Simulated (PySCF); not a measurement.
Species: C7H8.
Z-matrix (Å and degrees, GFN2-xTB geometry), rows numbered from 1:
```
C 
C   1  1.3197
C   2  1.4979  1  124.50
C   3  1.5084  2  110.20  1  -115.60
C   4  1.3103  3  123.41  2  -117.31
C   5  1.4522  4  153.48  3  -179.30
C   6  1.3224  5   62.96  4   178.43
H   1  1.0785  2  121.58  3    -1.56
H   1  1.0773  2  122.30  3   178.73
H   2  1.0829  1  120.46  3  -177.97
H   3  1.0930  2  109.63  1   124.41
H   3  1.0937  2  109.54  1     5.35
H   4  1.0810  3  116.18  2    61.28
H   6  1.0631  5  147.95  7  -179.78
H   7  1.0633  5  148.38  6   179.91
```

The closed-shell SCF was solved with PySCF and density fitting under several settings on one GFN2-xTB geometry (grid level 2 and gas phase unless stated).

```json
{"settings": "PBE0/pcSseg-1", "basis functions": "159", "SCF cycles": "14", "E (Eh)": "-271.0409", "HOMO (eV)": "-5.91", "LUMO (eV)": "-0.58", "dipole (D)": "2.31"}
{"settings": "PBE0/def2-SVPD", "basis functions": "204", "SCF cycles": "14", "E (Eh)": "-270.8926", "HOMO (eV)": "-5.92", "LUMO (eV)": "-0.66", "dipole (D)": "2.35"}
{"settings": "PBE0/3-21G, grid level 4, fitting basis def2-universal-jkfit", "basis functions": "79", "SCF cycles": "10", "E (Eh)": "-269.5701", "HOMO (eV)": "-5.73", "LUMO (eV)": "-0.20", "dipole (D)": "2.15"}
{"settings": "PBE0/def2-SVPD, IEF-PCM chloroform", "basis functions": "204", "SCF cycles": "14", "E (Eh)": "-270.8972", "HOMO (eV)": "-5.95", "LUMO (eV)": "-0.50", "dipole (D)": "2.86"}
```

Problem. Estimate the row for these settings: HSE06/pcSseg-1, IEF-PCM tetrahydrofuran, damping 0.2 at the start, DIIS from the seventh cycle.

Solution. 
```tsv
settings	basis functions	SCF cycles	E (Eh)	HOMO (eV)	LUMO (eV)	dipole (D)
HSE06/pcSseg-1, IEF-PCM tetrahydrofuran, damping 0.2 at the start, DIIS from the seventh cycle	159	15	-271.0707	-5.57	-0.81	2.90
```

Problem. Over all rows, what range does the HOMO–LUMO gap span?

Solution. From 4.76 eV (HSE06/pcSseg-1, IEF-PCM tetrahydrofuran, damping 0.2 at the start, DIIS from the seventh cycle) to 5.53 eV (PBE0/3-21G, grid level 4, fitting basis def2-universal-jkfit). The functional of the narrowest has 25 % exact exchange at short range alone, that of the widest 25 % exact exchange.

Problem. Compare two rows with the functional PBE0: PBE0/pcSseg-1 and PBE0/def2-SVPD. Which energy is lower, and by how much?

Solution. PBE0/pcSseg-1 (159 functions) lies 0.1483 Eh or 93 kcal/mol below PBE0/def2-SVPD (204 functions). The smaller set gives the lower energy; the two sets aren't nested, so the variational bound doesn't order them by size.

Cycle counts include a coarse-grid stage where the run had one. The species at its GFN2-xTB geometry (one conformer only).

Timing: 5 timed runs behind this (inputs of 15 atoms) needed 13 to 27 s of wall time each (median 25 s), on one thread of Arm Neoverse V1. For example: TDDFT PBE0/3-21G, 13 s; PBE0/pcSseg-1 NMR shielding, 17 s; TDDFT PBE0/def2-SVPD, 27 s; HSE06/pcSseg-1 NMR shielding, 27 s. The times give a sense of scale, and aren't a controlled comparison. The hosts were shared with other jobs, which can slow a run.
